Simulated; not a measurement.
Geometry optimisation, RHF/6-31G* in the program.

The input (input.yaml):

```yaml
crystal:
  periodic: [false, false, false]
  atoms:
    - { symbol: Si, position_ang: [-0.515657, 1.000576, 0.809767] }
    - { symbol: S, position_ang: [2.529656, -0.237883, -0.319914] }
    - { symbol: O, position_ang: [-0.864331, -0.091042, -0.359688] }
    - { symbol: Si, position_ang: [-1.351667, -0.2923, -1.911422] }
    - { symbol: H, position_ang: [0.498578, 1.983536, 0.402203] }
    - { symbol: H, position_ang: [-1.751491, 1.752227, 1.094451] }
    - { symbol: H, position_ang: [1.899859, -0.627019, 0.802004] }
    - { symbol: P, position_ang: [0.076219, -0.014556, 2.684426] }
    - { symbol: H, position_ang: [2.320306, -1.383842, -0.961574] }
    - { symbol: H, position_ang: [-1.72815, -1.702306, -2.103308] }
    - { symbol: H, position_ang: [-2.514212, 0.569135, -2.198884] }
    - { symbol: H, position_ang: [-0.264837, 0.051582, -2.845186] }
    - { symbol: H, position_ang: [1.439949, 0.305745, 2.724388] }
    - { symbol: H, position_ang: [0.225777, -1.313753, 2.182838] }
basis:
  gaussian: { orbitals: "6-31G*" }
hamiltonian:
  xc: hf
relax:
  f_tol: 0.03
  max_steps: 50
```

Launched with:

```bash
$ dft run input.yaml --threads 2 --pin off --max-ram 3072MiB --backend cpu --events-out ev --progress --plain --runs-dir out
```

Problem. Where does it end, and by what steps?

Solution. It did not converge within its limit. The force dipped under the threshold on the way, but the program's further checks kept it going. After 49 steps the energy has fallen by 0.445 eV; H7 moved furthest, 2.17 Å.

```csv
step,energy less start (eV),largest force component (eV/Å),accepted
0,0.0000,1.083,yes
2,-0.2319,0.747,yes
4,-0.3087,0.226,yes
6,-0.3269,0.109,yes
8,-0.3382,0.225,yes
10,-0.3532,0.400,yes
12,-0.3811,0.417,yes
14,-0.4097,0.119,yes
16,-0.4132,0.116,yes
18,-0.4176,0.248,no
20,-0.4198,0.436,no
22,-0.4235,0.155,yes
24,-0.4252,0.139,yes
26,-0.3586,0.719,no
28,-0.4330,0.015,yes
30,-0.4345,0.227,yes
32,-0.4377,0.021,yes
34,-0.4356,0.296,no
36,-0.4399,0.086,yes
38,-0.4413,0.076,yes
40,-0.4418,0.103,no
42,-0.4434,0.065,yes
44,-0.4438,0.056,yes
46,-0.4444,0.055,yes
48,-0.4446,0.059,yes
49,-0.4448,0.033,yes
```

```xyz
14
Properties=species:S:1:pos:R:3
Si -0.841 1.425 0.998
S 3.178 -0.483 -0.740
O -1.360 0.577 -0.296
Si -1.260 -0.322 -1.652
H 0.338 2.230 0.635
H -1.928 2.316 1.437
H 3.712 -1.470 -0.032
P -0.268 0.161 2.778
H 3.002 -1.222 -1.828
H -0.889 -1.711 -1.322
H -2.568 -0.322 -2.328
H -0.246 0.234 -2.568
H 0.546 -0.763 2.106
H -1.415 -0.649 2.810
```

The run took 110 s on 2 threads of Intel(R) Xeon(R) CPU @ 2.80GHz (Skylake/Cascade Lake), with other jobs on the host, peak memory 0.27 GiB.
